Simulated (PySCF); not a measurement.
# Calculated NMR data

Computed data (PySCF 2.14): σ from GIAO-PBE0/pcSseg-1, couplings computed with B3LYP/pcJ-1 (spin–dipole term left out of most H,H and C,H couplings), structure optimised with PBE0-D3(BJ)/def2-SVP. Fast rotation and ring inversion assumed for equivalent nuclei, one conformer, non-relativistic, in vacuum.

Referencing at the same level of theory: ¹H and ¹³C vs TMS. Multiplet labels drop J under 1 Hz and among equivalent protons, and merge close values. Unscaled 3J(H,H) run several per cent high. Splittings of carbon signals by F and P are missing where no couplings were computed. Where no couplings were computed, multiplicities follow the n + 1 count of equivalent neighbours, and m marks all less simple cases (inequivalent or close neighbours, rings, F or P nearby). One-bond C–F couplings are unscaled and too large by tens of Hz. Shifts are as computed. Against solution values, carbons near 30 ppm lie about +2 ppm off and those near 130 ppm about +5 ppm (rms about the fit 1.9 ppm; single classes can miss by 10 ppm). Of 1328 compounds with measured shifts, 309 miss one by over three times the rms of a fit or turn the order of signals round; such compounds aren't used in these exercises. Signals without a measured value on file couldn't be tested in this way; 1H shifts scatter by 0.2 ppm about their fit, and single ones miss by 0.5 ppm.

Compound 1 (C8H10FP). ¹H NMR (600 MHz, computed): δ 7.78 (m, 2H), 7.14 (m, 2H), 1.13 (m, 6H). ¹³C{¹H} NMR (computed): δ 171.6 (C), 141.6 (C), 141.1 (CH), 120.5 (CH), 18.5 (CH3). Structure: `CP(C)c1ccc(F)cc1`.

Compound 2 (C7H10F2O4). ¹H NMR (600 MHz, computed): δ 4.16 (q, J = 8.1 Hz, 4H), 1.35 (t, J = 8.1 Hz, 6H). ¹³C{¹H} NMR (computed): δ 167.9 (C, t, J = 31.3 Hz), 110.2 (C, t, J = 323.2 Hz), 63.1 (CH2), 15.0 (CH3). Structure: CF2(COOEt)2 (CCOC(=O)C(F)(F)C(=O)OCC).

Wall-clock times: PBE0/pcSseg-1 NMR shielding (2 runs, 20 to 23 atoms), 45 to 91 s each on 1 to 2 threads; B3LYP/pcJ-1 indirect spin-spin coupling (23 atoms), 2.7 min on 2 threads. They ran on Arm Neoverse N1 or Intel Xeon Platinum 8488C. Each time covers all that its run computed. The hosts were shared with other jobs.
